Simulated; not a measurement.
Reactions of C₂H₆ClFSSi₂, SMILES `C=C[SiH](F)S[SiH2]Cl`.

Isolated molecules relaxed with PBE0-D4/def2-TZVP; ΔE leaves out vibrations. CCSD(T)/CBS is the MP2 limit (def2-TZVPP, def2-QZVPP) plus CCSD(T) − MP2 in def2-TZVPP, frozen cores. This one scheme is used for every species. DFT in def2-TZVPP. For Se outer-core shells are correlated without core-valence functions, which leaves a few kJ/mol of doubt a bond. Scalar relativity is left out up to krypton. One conformer a species, not always the lowest.

```csv
reaction,B2PLYP (kJ/mol),CCSD(T)/CBS(def2) (kJ/mol)
`C=C[SiH](F)S[SiH2]Cl` + H₂O → `O[SiH](F)S[SiH2]Cl` + ethylene,-108,-98
`C=C[SiH](F)S[SiH2]Cl` + silanol → `C=C[SiH](F)O[SiH3]` + `S[SiH2]Cl`,-65,-57
`C=C[SiH](F)S[SiH2]Cl` + `COCCCl` → `CO[SiH](F)S[SiH2]Cl` + `C=CCCCl`,-149,-148
`C=C[SiH](F)S[SiH2]Cl` + HCl → `F[SiH](Cl)S[SiH2]Cl` + ethylene,-89,-84
`C=C[SiH](F)S[SiH2]Cl` + `F[SiH2][SiH](Cl)Cl` → `C=C[SiH](F)[SiH2]F` + `Cl[SiH2]S[SiH](Cl)Cl`,19,20
`C=C[SiH](F)S[SiH2]Cl` + CH₃OH → `CO[SiH](F)S[SiH2]Cl` + ethylene,-107,-102
`C=C[SiH](F)S[SiH2]Cl` + `CC[SeH]` → `C=C[Se]CC` + `F[SiH2]S[SiH2]Cl`,39,42
`C=C[SiH](F)S[SiH2]Cl` + `O[SiH](O)N[SiH2]Cl` → `C=C[SiH](F)N[SiH2]Cl` + `O[SiH](O)S[SiH2]Cl`,1,3
`C=C[SiH](F)S[SiH2]Cl` + `F[SiH3]` → `C=C[SiH](F)[SiH2]F` + `S[SiH2]Cl`,91,97
`C=C[SiH](F)S[SiH2]Cl` + H–F → `F[SiH](F)S[SiH2]Cl` + ethylene,-144,-132
```

Largest T1 diagnostic: 0.012, for `C=C[SiH](F)[SiH2]F`.

Wall-clock times of runs on species here (2 to 14 atoms): PBE0-D4/def2-TZVPP single point (25 runs), 0.15 to 15 s each on 2 to 4 threads, plus one NVIDIA H100 GPU for 10 of the runs; PBE0-D4/def2-TZVP vibrational analysis (14 runs), 0.8 s to 2.8 min each on 2 to 4 threads, plus one NVIDIA H100 GPU for 2 of the runs. They ran on various AMD EPYC, Arm Neoverse and Intel Xeon processors (where recorded). Some hosts and some GPUs were shared, and the program was a development build.
